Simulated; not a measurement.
Values are calculated unless marked as measured or tabulated.
Bh2+, configuration [Rn] 5f14 6d4 7s1 (the NIST ground configuration).

Level of theory: Dirac Kohn-Sham, B86b exchange with PBE correlation, spin-unpolarised, spherical densities, point nucleus; open shells fill j = l - 1/2 first (a radial shooting solver on a logarithmic mesh with Libxc functionals).

Energy parts (Ry):
total: -83773.7143
kinetic: 115781.8199
electron-nucleus: -228432.9489
Hartree: 30166.0444
exchange-correlation: -1288.6297

Orbitals (lengths in bohr, moments of r in powers of bohr; r(90%) holds 90 % of the orbital's charge):
| orbital | occ. | eigenvalue (Ry) | <1/r> | r(90%) |
|---|---|---|---|---|
| 1s1/2 | 2 | -12509.18 | 169.8 | 0.0201 |
| 2s1/2 | 2 | -2487.081 | 44.62 | 0.0703 |
| 2p1/2 | 2 | -2406.121 | 44.30 | 0.0599 |
| 2p3/2 | 4 | -1787.134 | 27.21 | 0.0767 |
| 3s1/2 | 2 | -657.8192 | 15.75 | 0.171 |
| 3p1/2 | 2 | -621.7519 | 15.57 | 0.164 |
| 3p3/2 | 4 | -473.5852 | 11.02 | 0.195 |
| 3d3/2 | 4 | -421.4757 | 10.92 | 0.173 |
| 3d5/2 | 6 | -394.8575 | 10.19 | 0.181 |
| 4s1/2 | 2 | -183.4157 | 6.704 | 0.356 |
| 4p1/2 | 2 | -166.6272 | 6.564 | 0.355 |
| 4p3/2 | 4 | -125.2068 | 5.014 | 0.412 |
| 4d3/2 | 4 | -100.2262 | 4.845 | 0.411 |
| 4d5/2 | 6 | -93.25652 | 4.584 | 0.426 |
| 4f5/2 | 6 | -60.38558 | 4.362 | 0.412 |
| 4f7/2 | 8 | -58.37674 | 4.264 | 0.419 |
| 5s1/2 | 2 | -45.93300 | 3.069 | 0.699 |
| 5p1/2 | 2 | -38.77027 | 2.945 | 0.721 |
| 5p3/2 | 4 | -27.39290 | 2.345 | 0.840 |
| 5d3/2 | 4 | -17.28927 | 2.133 | 0.917 |
| 5d5/2 | 6 | -15.64930 | 2.026 | 0.956 |
| 5f5/2 | 6 | -4.08138 | 1.595 | 1.26 |
| 5f7/2 | 8 | -3.78151 | 1.551 | 1.30 |
| 6s1/2 | 2 | -8.46586 | 1.314 | 1.49 |
| 6p1/2 | 2 | -6.12644 | 1.189 | 1.64 |
| 6p3/2 | 4 | -4.08134 | 0.9310 | 2.01 |
| 6d3/2 | 4 | -1.63217 | 0.6649 | 2.89 |
| 6d5/2 | 0 | -1.48943 | 0.6214 | 3.08 |
| 7s1/2 | 1 | -1.65830 | 0.4921 | 3.70 |
| 7p1/2 | 0 | -1.17678 | 0.4124 | 4.41 |
| 7p3/2 | 0 | -0.93604 | 0.3405 | 5.24 |

The highest occupied level is 6d3/2 at -22.207 eV. Summed over all electrons, <r^2> = 60.78 bohr^2, which gives a Langevin (diamagnetic) susceptibility term of -48.1 x 10^-6 cm^3/mol. For comparison, the ionisation energy in NIST's Atomic Spectra Database is 26.7 eV (semi-empirical). In exact Kohn-Sham theory the highest level is minus the ionisation energy, but local and semilocal functionals leave it too shallow, through self-interaction and a potential that decays too fast; potentials with the right tail come closer.

Beside tabulated values, note that spin-unpolarised runs miss the spin-polarisation part of the exchange energy of open shells.

The calculation behind this took 0.32 s of wall time on one thread of Arm Neoverse N1. The host was shared with other jobs.
